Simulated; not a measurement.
## One elementary step

Start structure (SiH6OF2, singlet), relaxed at PBE0-D4/def2-TZVP:

```json
{"atom": "Si1", "x (Å)": "0.6332", "y (Å)": "0.7468", "z (Å)": "-0.2927"}
{"atom": "H2", "x (Å)": "-0.8469", "y (Å)": "0.4769", "z (Å)": "-0.1795"}
{"atom": "H3", "x (Å)": "1.2539", "y (Å)": "-0.4458", "z (Å)": "-0.9146"}
{"atom": "H4", "x (Å)": "1.1571", "y (Å)": "1.0644", "z (Å)": "1.0465"}
{"atom": "O5", "x (Å)": "0.8428", "y (Å)": "2.0932", "z (Å)": "-1.2116"}
{"atom": "H6", "x (Å)": "-0.4640", "y (Å)": "-1.9121", "z (Å)": "1.3572"}
{"atom": "F7", "x (Å)": "0.4257", "y (Å)": "-1.7032", "z (Å)": "1.5454"}
{"atom": "H8", "x (Å)": "-1.7128", "y (Å)": "-0.7684", "z (Å)": "0.2149"}
{"atom": "F9", "x (Å)": "-1.9962", "y (Å)": "-1.5792", "z (Å)": "0.5917"}
{"atom": "H10", "x (Å)": "0.7072", "y (Å)": "2.0274", "z (Å)": "-2.1573"}
```

The step: SiH₄O ([OH][SiH3]) + HF + HF → SiH₃OF ([OH][SiH2][F]) + HF + H₂; bonds formed: Si1–F7, H2–H8, H6–F9; bonds broken: Si1–H2, H6–F7, H8–F9. Program: an electronic-structure code. Basis: def2-TZVPP and def2-QZVPP. Cores are frozen in the correlated methods. Extrapolation: Hartree–Fock as exp(−7.88 √X), correlation as X^−2.97. Energies below are by CCSD(T) at an estimated basis limit (MP2 extrapolated from triple and quadruple zeta, plus CCSD(T) − MP2 in triple zeta).

What are the electronic barrier and the energy of the step, from the start structure to the end structure? (An estimate is asked for; the value comes from the calculation.)

Computed: Barrier 123.2 kJ/mol; step energy -132.3 kJ/mol (downhill); reverse barrier, their difference, 255.4 kJ/mol. Barrier and step energy count from the start structure, the reverse barrier from the end structure.

The saddle point: One imaginary mode of 1002i cm⁻¹.
| pair | start (Å) | saddle (Å) | end (Å) |
| --- | --- | --- | --- |
| Si1–F7 | 3.07 | 1.93 | 1.62 |
| H2–H8 | 1.57 | 0.92 | 0.75 |
| H6–F9 | 1.74 | 1.11 | 0.93 |
| Si1–H2 | 1.51 | 1.68 | 4.27 |
| H6–F7 | 0.93 | 1.16 | 1.80 |
| H8–F9 | 0.94 | 1.25 | 2.56 |

Zero-point energy (harmonic, PBE0-D4): ZPE is 164.1 kJ/mol at the start and 158.4 kJ/mol at the saddle, so the barrier goes from 123.2 to 117.4 kJ/mol.

The T1 diagnostic stays at or below 0.013.

Labels in which every atom is bracketed show which atoms are joined, not bond orders.

For scale, one of the runs: CCSD(T)/def2-TZVPP, 219 basis functions, launched by `dft run in.yaml --threads 4 --pin off --events-out ev --progress --plain --max-ram 9574MiB`. Time: 90 s of wall clock on 4 CPU threads of an Arm Neoverse V1; the host was shared. Peak host memory: 3.5 GiB.
